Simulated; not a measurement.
Program: an electronic-structure code.

Input file:

```yaml
crystal:
  lattice:
    - [7.529072, 0.0, 0.0]
    - [0.0, 7.529072, 0.0]
    - [0.0, 0.0, 7.529072]
  atoms:
    - { symbol: C, position: [0.3902665, 0.26878282, 0.66705926] }
    - { symbol: C, position: [0.24100823, 0.15875893, 0.60613659] }
    - { symbol: O, position: [0.2229369, 0.00690924, 0.71180184] }
    - { symbol: H, position: [0.13798258, -0.06736816, 0.65416882] }
    - { symbol: H, position: [0.11925538, 0.23011395, 0.62311077] }
    - { symbol: H, position: [0.24574089, 0.11066013, 0.46908354] }
    - { symbol: H, position: [0.39641011, 0.40361538, 0.61110636] }
    - { symbol: H, position: [0.37832345, 0.27984771, 0.81633381] }
    - { symbol: H, position: [0.51776239, 0.19110087, 0.65005177] }
    - { symbol: C, position: [0.73171717, 0.71064078, 0.72781946] }
    - { symbol: C, position: [0.89402954, 0.71587429, 0.8397901] }
    - { symbol: O, position: [1.0448999, 0.67097874, 0.72998969] }
    - { symbol: H, position: [1.13368216, 0.63733327, 0.81841924] }
    - { symbol: H, position: [0.91772945, 0.85079279, 0.88191012] }
    - { symbol: H, position: [0.89074906, 0.63543015, 0.95897] }
    - { symbol: H, position: [0.61872716, 0.75211214, 0.81164619] }
    - { symbol: H, position: [0.75146598, 0.80904718, 0.62352849] }
    - { symbol: H, position: [0.70401986, 0.58059313, 0.6714724] }
    - { symbol: C, position: [0.34118105, 0.85638331, 0.12503149] }
    - { symbol: C, position: [0.23930456, 0.69428963, 0.17932437] }
    - { symbol: O, position: [0.25134189, 0.57435763, 0.03095057] }
    - { symbol: H, position: [0.21274562, 0.45485301, 0.06931373] }
    - { symbol: H, position: [0.28889896, 0.61759788, 0.29513251] }
    - { symbol: H, position: [0.09922141, 0.71973548, 0.20360752] }
    - { symbol: H, position: [0.33793871, 0.96139569, 0.22269275] }
    - { symbol: H, position: [0.48686815, 0.82620692, 0.10194464] }
    - { symbol: H, position: [0.28512412, 0.91517598, 0.00372406] }
    - { symbol: C, position: [0.70607365, 0.28499157, 0.19192351] }
    - { symbol: C, position: [0.82367921, 0.15329164, 0.09994534] }
    - { symbol: O, position: [1.00155302, 0.17603517, 0.16544136] }
    - { symbol: H, position: [1.0830457, 0.09299851, 0.10866234] }
    - { symbol: H, position: [0.7879975, 0.01599889, 0.13026851] }
    - { symbol: H, position: [0.80149488, 0.16727225, -0.04614902] }
    - { symbol: H, position: [0.57013356, 0.25625577, 0.15050804] }
    - { symbol: H, position: [0.70769945, 0.28467764, 0.33347622] }
    - { symbol: H, position: [0.74496815, 0.41806935, 0.14758583] }
basis:
  ecutwfc: 500.0
kpoints:
  mp_grid: { grid: [1, 1, 1] }
hamiltonian:
  xc: r2scan
  dispersion: d3bj
scf:
  occupations: { method: fermi_dirac, width: 0.02 }
  lower_state_search: "off"
  max_iter: 95
md:
  timestep: 0.5
  n_steps: 25
  ensemble: nvt_langevin
  initial_velocities: maxwell_boltzmann
  seed: 938156
  masses: [{ species: H, mass: 2.014 }]
```

Run as:

```bash
$ dft run input.yaml --threads 1 --pin off --max-ram 3072MiB --backend cpu --events-out ev --progress --plain --runs-dir out
```

Q: What happens when this is run?

A: The input was rejected before any iteration.

```
Error: invalid value for `md.temperature`: is required — the nvt_* ensembles, npt_langevin and the maxwell_boltzmann velocity draw need a target temperature in K
```

The r2SCAN-D3(BJ) dynamics run behind this (36 atoms in its input) lasted 0.03 s of wall time on one thread of Intel Xeon Platinum 8488C (Sapphire Rapids). The host was shared, and the program was a development build.
